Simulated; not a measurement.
The numbers below are computed, except where a source is named.
Correlation energies from several functionals, in hartree. Species: Bi [Hg] 6p3; Nb31+ [Ne]. Level of theory: non-relativistic Kohn-Sham, LDA (Slater exchange, Perdew-Wang correlation), spin-polarised, spherical densities, point nucleus (a radial shooting solver on a logarithmic mesh with Libxc functionals). Every spin shell is full or empty, so the densities are truly spherical. Functionals are evaluated on that one density, not self-consistently.

functional,Bi,Nb31+
PW92,-8.6279,-1.2395
Chachiyo,-8.5334,-1.2311
PBE,-5.0904,-0.44008
LYP,-4.4773,-0.48654
P86,-5.7209,-0.70539
PW91,-5.4594,-0.53218
SCAN,-5.1244,-0.43037
r2SCAN,-5.1422,-0.43527

Run times: of two timed runs behind this, the shorter took 0.13 s of wall time and the longer 0.43 s, on one thread (processor not recorded).
